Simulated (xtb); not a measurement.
xtb input (GFN2-xTB):

```bash
xtb mol.xyz --gfn 2 --sp --chrg -1 --uhf 2
```
mol.xyz:
```
2

Cs    -0.00000000    -0.00000000    -0.30204412
O      0.00000000     0.00000000     2.07655333
```

End of the output:

```
         :::::::::::::::::::::::::::::::::::::::::::::::::::::
         ::                     SUMMARY                     ::
         :::::::::::::::::::::::::::::::::::::::::::::::::::::
         :: total energy              -4.219544861160 Eh    ::
         :: gradient norm              0.019640397401 Eh/a0 ::
         :: HOMO-LUMO gap              1.184322667839 eV    ::
         ::.................................................::
         :: SCC energy                -4.221440445450 Eh    ::
         :: -> isotropic ES            0.240624278278 Eh    ::
         :: -> anisotropic ES         -0.009833362449 Eh    ::
         :: -> anisotropic XC         -0.002564754011 Eh    ::
         :: -> dispersion             -0.000468723600 Eh    ::
         :: repulsion energy           0.001895584290 Eh    ::
         :: add. restraining           0.000000000000 Eh    ::
         :: total charge              -1.000000000113 e     ::
         :::::::::::::::::::::::::::::::::::::::::::::::::::::

           -------------------------------------------------
          |                Property Printout                |
           -------------------------------------------------

    * Orbital Energies and Occupations

         #    Occupation            Energy/Eh            Energy/eV
      -------------------------------------------------------------
         1        2.0000           -0.2962527              -8.0614
         2        1.9675           -0.0686950              -1.8693
         3        1.9675           -0.0686950              -1.8693
Note: The following floating-point exceptions are signalling: IEEE_UNDERFLOW_FLAG IEEE_DENORMAL
normal termination of xtb
         4        1.0649           -0.0629362              -1.7126
         5        1.0000            0.0586224               1.5952 (HOMO)
         6                          0.1021454               2.7795 (LUMO)
         7                          0.1021454               2.7795
         8                          0.3025343               8.2324
      -------------------------------------------------------------
                  HL-Gap            0.0435231 Eh            1.1843 eV
             Fermi-level            0.0072985 Eh            0.1986 eV

     #   Z          covCN         q      C6AA      α(0)
     1  55 Cs       0.641    -0.091   717.960    99.329
     2   8 O        0.641    -0.909    35.269     7.954

 Mol. C6AA /au·bohr⁶  :       1000.567835
 Mol. C8AA /au·bohr⁸  :     283588.933102
 Mol. α(0) /au        :        107.283051

Wiberg/Mayer (AO) data.
largest (>0.10) Wiberg bond orders for each atom

 ---------------------------------------------------------------------------
     #   Z sym  total        # sym  WBO       # sym  WBO       # sym  WBO
 ---------------------------------------------------------------------------
     1  55 Cs   0.175 --     2 O    0.175
     2   8 O    0.175 --     1 Cs   0.175
 ---------------------------------------------------------------------------

molecular dipole:
                 x           y           z       tot (Debye)
 q only:        0.000       0.000      -3.516
   full:       -0.000      -0.000      -2.145       5.453
molecular quadrupole (traceless):
                xx          xy          yy          xz          yz          zz
 q only:        7.014       0.000       7.014       0.000       0.000     -14.029
  q+dip:        7.621       0.000       7.621       0.000      -0.000     -15.242
   full:        8.413      -0.000       8.413       0.000      -0.000     -16.827

           -------------------------------------------------
          | TOTAL ENERGY               -4.219544861160 Eh   |
          | GRADIENT NORM               0.019640397401 Eh/α |
          | HOMO-LUMO GAP               1.184322667839 eV   |
           -------------------------------------------------

------------------------------------------------------------------------
------------------------------------------------------------------------
 total:
 SCF:
```
